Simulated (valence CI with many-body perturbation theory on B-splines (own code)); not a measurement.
Energy levels of Bk⁸²⁺

Level of theory: valence CI with perturbative core correlation (CI+MBPT): five valence electrons over a frozen Dirac-Fock core [Ne], radial functions for each j: 11 s, 11 p, 10 d, 8 f, 5 g, 2 h, with the one-electron correlation potential Σ1, the two-electron term Σ2, the three-electron term Σ3, Breit, model QED; selected CI, second order for the rest, scaled by the run's own slope (own B-spline code, finite nucleus).

No measured spectrum was set against this ion. As an estimate, large intervals hold to a few tenths of a per cent, small ones and those within an open d or f shell to about a per cent. Among the levels kept, up to 3400 cm⁻¹ of a level comes from second order outside the variational space, and about a tenth of that is noise between levels of different J, which matters for small intervals.

Levels 1 to 45 of 175, with energies above the lowest level, (3s^2 3p1/2^2 3p3/2) J=3/2. "Leading %" is the weight of the configuration and term that name the level; weights of strongly mixed levels are sums over their largest components and can fall short. In the jj column 3d3/2^4 stands for four electrons in 3d with j = 3/2. Lifetimes count E1, E2, E3, M1 and M2 decay at the calculated energies, and are blank where another channel may lead or the interval is too uncertain; long ones can be off by a factor of two.

```
No.  Configuration  Term    J  E (Ry)  Leading %   Second component  Lifetime                      Leading jj
  1         3s²3p³   ²P°  3/2    0.00         49    28 % 3s²3p³ ²D°                3s^2 3p1/2^2 3p3/2 (100 %)
  2       3s²3p²3d    ²D  3/2   24.01         43   32 % 3s²3p²3d ⁴F   40.2 ps      3s^2 3p1/2^2 3d3/2 (100 %)
  3       3s²3p²3d    ²D  5/2   46.28         36   18 % 3s²3p²3d ⁴D    840 fs      3s^2 3p1/2^2 3d5/2 (100 %)
  4         3s²3p³   ⁴S°  3/2   98.54         55    44 % 3s²3p³ ²D°   46.4 ps      3s^2 3p1/2 3p3/2^2 (100 %)
  5         3s²3p³   ²D°  5/2   99.65        100                      71.1 ps      3s^2 3p1/2 3p3/2^2 (100 %)
  6         3s²3p³   ²P°  1/2  101.30         99                      77.1 ps       3s^2 3p1/2 3p3/2^2 (99 %)
  7          3s3p⁴    ⁴P  5/2  118.83         63      29 % 3s3p⁴ ²D    275 fs       3s 3p1/2^2 3p3/2^2 (93 %)
  8          3s3p⁴    ²P  3/2  121.13         24   20 % 3s²3p²3d ⁴F    228 fs   3s^2 3p1/2 3p3/2 3d3/2 (55 %)
  9          3s3p⁴    ²S  1/2  121.88         45      16 % 3s3p⁴ ⁴P    190 fs       3s 3p1/2^2 3p3/2^2 (68 %)
 10       3s²3p²3d    ⁴F  5/2  122.13         47   42 % 3s²3p²3d ²F   37.6 ps   3s^2 3p1/2 3p3/2 3d3/2 (98 %)
 11       3s²3p²3d    ⁴D  1/2  122.62         68   13 % 3s²3p²3d ²P   3.48 ps   3s^2 3p1/2 3p3/2 3d3/2 (88 %)
 12       3s²3p²3d    ⁴D  3/2  122.80         25   22 % 3s²3p²3d ⁴F    248 fs   3s^2 3p1/2 3p3/2 3d3/2 (80 %)
 13       3s²3p²3d    ²G  7/2  123.31         57   25 % 3s²3p²3d ²F    165 ps  3s^2 3p1/2 3p3/2 3d3/2 (100 %)
 14       3s²3p²3d    ²D  5/2  126.72         37   25 % 3s²3p²3d ²F   28.0 fs   3s^2 3p1/2 3p3/2 3d3/2 (95 %)
 15       3s²3p²3d    ²P  1/2  128.21         32   26 % 3s²3p²3d ⁴P   18.9 fs   3s^2 3p1/2 3p3/2 3d3/2 (80 %)
 16       3s²3p²3d    ²D  3/2  128.63         23      19 % 3s3p⁴ ²P   12.5 fs   3s^2 3p1/2 3p3/2 3d3/2 (65 %)
 17        3s3p³3d   ⁴D°  5/2  142.50         28   16 % 3s3p³3d ⁶D°   5.85 ps   3s 3p1/2^2 3p3/2 3d3/2 (97 %)
 18        3s3p³3d   ⁴D°  3/2  142.68         29   18 % 3s3p³3d ⁶D°   1.28 ps   3s 3p1/2^2 3p3/2 3d3/2 (97 %)
 19       3s²3p²3d    ⁴D  7/2  142.95         48   36 % 3s²3p²3d ⁴F   60.2 ps  3s^2 3p1/2 3p3/2 3d5/2 (100 %)
 20        3s3p³3d   ⁴P°  1/2  143.01         47   24 % 3s3p³3d ⁶D°   5.55 ps   3s 3p1/2^2 3p3/2 3d3/2 (99 %)
 21        3s3p³3d   ²F°  7/2  143.70         27   22 % 3s3p³3d ⁴F°   5.96 ps   3s 3p1/2^2 3p3/2 3d3/2 (98 %)
 22       3s²3p²3d    ²G  9/2  144.19         65   35 % 3s²3p²3d ⁴F   1.07 ns  3s^2 3p1/2 3p3/2 3d5/2 (100 %)
 23       3s²3p²3d    ²P  3/2  144.41         48   22 % 3s²3p²3d ⁴P    978 fs   3s^2 3p1/2 3p3/2 3d5/2 (99 %)
 24       3s²3p²3d    ²F  5/2  144.76         41   23 % 3s²3p²3d ²D   1.17 ps  3s^2 3p1/2 3p3/2 3d5/2 (100 %)
 25        3s3p³3d   ²D°  3/2  145.29         20   11 % 3s3p³3d ⁴D°    199 fs   3s 3p1/2^2 3p3/2 3d3/2 (80 %)
 26       3s²3p3d²   ⁴G°  5/2  145.70         28   13 % 3s3p³3d ²F°    247 fs       3s^2 3p1/2 3d3/2^2 (55 %)
 27       3s²3p²3d    ⁴P  5/2  146.39         40   40 % 3s²3p²3d ²D    390 fs   3s^2 3p1/2 3p3/2 3d5/2 (98 %)
 28        3s3p³3d   ⁴D°  1/2  146.70         37   25 % 3s3p³3d ²P°   83.0 fs   3s 3p1/2^2 3p3/2 3d3/2 (80 %)
 29       3s²3p²3d    ²F  7/2  146.78         69   17 % 3s²3p²3d ⁴F    482 fs   3s^2 3p1/2 3p3/2 3d5/2 (99 %)
 30       3s²3p²3d    ²D  3/2  147.72         59   24 % 3s²3p²3d ²P    672 fs  3s^2 3p1/2 3p3/2 3d5/2 (100 %)
 31       3s²3p²3d    ²P  1/2  148.00         54   38 % 3s²3p²3d ²S    513 fs   3s^2 3p1/2 3p3/2 3d5/2 (99 %)
 32       3s²3p3d²   ⁴G°  5/2  148.43         22   17 % 3s3p³3d ²F°   26.0 fs   3s 3p1/2^2 3p3/2 3d3/2 (57 %)
 33       3s²3p3d²   ²P°  1/2  152.61         40  29 % 3s²3p3d² ⁴D°   19.7 fs       3s^2 3p1/2 3d3/2^2 (80 %)
 34       3s²3p3d²   ²D°  3/2  153.19         34  25 % 3s²3p3d² ⁴F°   12.6 fs       3s^2 3p1/2 3d3/2^2 (78 %)
 35        3s3p³3d   ⁴F°  9/2  163.19         51   25 % 3s3p³3d ⁶D°   11.7 ps   3s 3p1/2^2 3p3/2 3d5/2 (99 %)
 36        3s3p³3d   ²D°  5/2  165.07         28   22 % 3s3p³3d ⁴D°    297 fs   3s 3p1/2^2 3p3/2 3d5/2 (97 %)
 37        3s3p³3d   ⁴D°  7/2  165.76         33   19 % 3s3p³3d ²F°    553 fs   3s 3p1/2^2 3p3/2 3d5/2 (95 %)
 38        3s3p³3d   ²D°  3/2  166.22         35   16 % 3s3p³3d ⁴D°    342 fs   3s 3p1/2^2 3p3/2 3d5/2 (94 %)
 39        3s3p³3d   ²F°  7/2  167.17         25   16 % 3s3p³3d ⁴D°   96.6 fs   3s 3p1/2^2 3p3/2 3d5/2 (80 %)
 40       3s3p²3d²    ⁴F  3/2  167.33         44   23 % 3s3p²3d² ⁶G   6.19 ps       3s 3p1/2^2 3d3/2^2 (99 %)
 41       3s²3p3d²   ⁴F°  5/2  168.32         21  14 % 3s²3p3d² ⁴D°    333 fs   3s^2 3p1/2 3d3/2 3d5/2 (54 %)
 42       3s3p²3d²    ⁴F  5/2  168.42         22   10 % 3s3p²3d² ²F   5.32 ps       3s 3p1/2^2 3d3/2^2 (99 %)
 43        3s3p³3d   ²P°  1/2  168.54         44   28 % 3s3p³3d ⁴D°    659 fs   3s 3p1/2^2 3p3/2 3d5/2 (92 %)
 44       3s²3p3d²   ⁴G°  7/2  168.62         48  15 % 3s²3p3d² ²G°    456 fs   3s^2 3p1/2 3d3/2 3d5/2 (93 %)
 45        3s3p³3d   ²P°  3/2  168.86         26   11 % 3s3p³3d ⁴P°    135 fs   3s 3p1/2^2 3p3/2 3d5/2 (78 %)
```

The ionisation energy to 3s²3p² ³P0 of the next ion comes out as 11548 eV (NIST: 11550 ± 170 eV (theoretical)). All 175 levels together are meant to be complete up to 280.98 Ry.

The calculation behind this took 3.5 min on one thread of Intel Xeon Platinum 8259CL (Skylake/Cascade Lake). The host was shared, so the time is rough.
